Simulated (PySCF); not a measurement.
C₃H₇Ga.
SMILES: `C=[C](C)[GaH2]`

The closed-shell ground state was solved at several levels (PySCF, density fitting, gas phase). Geometry: PBE0-D3(BJ)/def2-SVP; no solvent, vibrations or thermal averaging. The calculation is non-relativistic and has no spin–orbit coupling, an omission that weighs most on gallium.

```tsv
level	basis functions	HOMO (eV)	LUMO (eV)	gap (eV)	dipole (D)
HF/pcSseg-2	269	-9.85	1.04	10.89	0.71
PBE0/def2-SVPD	154	-7.63	-1.66	5.97	0.82
B3LYP/pcJ-1 (pcSseg-1 on Ga)	192	-7.40	-1.93	5.47	0.89
```

(1) Estimate the row for PBE0/pcSseg-1, a basis of 127 functions; the other rows only guide the guess.

(2) Over all these levels, which gives the widest orbital gap and which the narrowest?

(3) How far do the dipole and the HOMO energy spread over the levels?

## Answers

(1) HOMO -7.63 eV, LUMO -1.67 eV, gap 5.96 eV, dipole 0.87 D.

(2) HF/pcSseg-2 (Hartree–Fock, all exact exchange) has the widest, 10.89 eV, and B3LYP/pcJ-1 (pcSseg-1 on Ga) (global hybrid, 20 % exact exchange) the narrowest, 5.47 eV. Functional and basis both differ between the two, so the spread mixes both effects. The HOMO need not be the same orbital at Hartree–Fock and at DFT levels.

(3) The dipole runs from 0.71 to 0.89 D (mean 0.82 D) and the HOMO from -9.85 to -7.40 eV.

Cost: 4 timed runs behind this (inputs of 11 atoms) took 11 to 81 s of wall time each, on one thread (processor not recorded). For example: PBE0/pcSseg-1 NMR shielding, 11 s; HF/pcSseg-2 NMR shielding, 18 s; TDDFT PBE0/def2-SVPD, 81 s. The times give a sense of scale, and aren't a controlled comparison.
